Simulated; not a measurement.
Reactions of CH₇BClNSi, SMILES `BC[SiH](N)Cl`.

Isolated molecules relaxed with PBE0-D4/def2-TZVP; ΔE leaves out vibrations. CBS: MP2 limit from def2 TZ/QZ plus the TZ coupled-cluster correction, frozen cores. This one scheme is used for every species. Functionals use def2-TZVPP. B3LYP here is the variant with VWN-RPA as its local correlation; programs differ in this. Scalar relativity is left out up to krypton. Each species was taken in one conformer, which may not be the lowest.

```tsv
reaction	ωB97X-V (eV)	B3LYP-D4 (eV)	CCSD/CBS(def2) (eV)	PBE0-D4 (eV)
`BC[SiH](N)Cl` + CH₃SH → `CS[SiH](N)Cl` + `BC`	-0.45	-0.48	-0.45	-0.47
`BC[SiH](N)Cl` → `N[SiH2]CBCl`	0.14	0.12	0.16	0.10
`BC[SiH](N)Cl` + `FBBF` → `BB(F)BF` + `C[SiH](N)Cl`	0.38	0.37	0.41	0.37
`BC[SiH](N)Cl` + `[SiH3][Zn][Cl]` → `[BH2][Zn][SiH3]` + `N[SiH](Cl)CCl`	2.82	2.81	2.90	2.83
`BC[SiH](N)Cl` + `C#C[SiH](C)Cl` → `B[SiH](C)C#C` + `N[SiH](Cl)CCl`	2.26	2.26	2.30	2.26
`BC[SiH](N)Cl` + NH₃ → `N[SiH](N)Cl` + `BC`	-0.51	-0.52	-0.52	-0.45
`BC[SiH](N)Cl` + H₂ → `BC[SiH2]Cl` + NH₃	0.47	0.49	0.45	0.45
`BC[SiH](N)Cl` + `CBS` → `BSBC` + `C[SiH](N)Cl`	-0.56	-0.57	-0.58	-0.57
`BC[SiH](N)Cl` + CH₄ → `BC[SiH](C)Cl` + NH₃	0.65	0.67	0.64	0.61
`BC[SiH](N)Cl` → `BN(C)[SiH2]Cl`	-0.35	-0.39	-0.33	-0.31
```

(1) Give the CCSD(T)/CBS values in the same order. (Estimate.)

Largest T1 diagnostic: 0.014, for `BB(F)BF`.

## Answers

(1) Computed: -0.45, 0.14, 0.42, 2.88, 2.30, -0.49, 0.48, -0.58, 0.63, -0.34 eV.

Wall-clock times of runs on species here (2 to 13 atoms): PBE0-D4/def2-TZVPP single point (22 runs), 0.05 to 5.5 s each on 2 to 4 threads; PBE0-D4/def2-TZVP vibrational analysis (18 runs), 0.15 s to 3.1 min each on 2 to 4 threads, plus one NVIDIA H100 GPU for one of the runs. They ran on various AMD EPYC, Arm Neoverse and Intel Xeon processors (where recorded). Some hosts and some GPUs were shared with other jobs. The program was a development build.
